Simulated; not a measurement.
All-electron atom: Dy25+ in [Kr] 4d5. Calculated with a radial shooting solver on a logarithmic mesh with Libxc functionals: Dirac Kohn-Sham, LDA (Slater exchange, VWN5 correlation), spin-unpolarised, spherical densities, finite nucleus; open shells fill j = l - 1/2 first; Fermi nuclear charge, rms radius 5.2218 fm.

Normalised radial functions P(r) = r R(r) (large component), r in bohr:

r           4d3/2    4d5/2
0.000863   0.0000   0.0000
0.001124   0.0000   0.0000
0.001463   0.0001   0.0000
0.00189    0.0001   0.0001
0.002461   0.0002   0.0001
0.003179   0.0004   0.0002
0.00414    0.0008   0.0005
0.00539    0.0016   0.0010
0.006963   0.0030   0.0022
0.009067   0.0059   0.0045
0.01171    0.0114   0.0091
0.01525    0.0221   0.0184
0.01986    0.0423   0.0365
0.02565    0.0777   0.0689
0.0334     0.1410   0.1281
0.04315    0.2410   0.2234
0.05618    0.3954   0.3732
0.07316    0.6001   0.5758
0.0945     0.8127   0.7917
0.1231     0.9574   0.9486
0.159      0.8914   0.9034
0.207      0.4826   0.5193
0.2695    -0.2627  -0.2111
0.3482    -1.0636  -1.0185
0.4533    -1.5519  -1.5341
0.5856    -1.4403  -1.4514
0.7625    -0.8873  -0.9098
0.9929    -0.3425  -0.3575
1.283     -0.0785  -0.0836
1.67      -0.0084  -0.0091
2.157     -0.0004  -0.0004
2.809     0.0000  0.0000

4d3/2: eigenvalue -860.51 eV, 1 radial node at r = 0.248 bohr, <r> = 0.518 bohr, 90 % of the charge inside 0.758 bohr. 4d5/2: eigenvalue -850.96 eV, 1 radial node at r = 0.252 bohr, <r> = 0.524 bohr, 90 % of the charge inside 0.767 bohr.

The run behind this took 0.14 s of wall time on one thread of Arm Neoverse N1. The host was shared, so the time is rough.
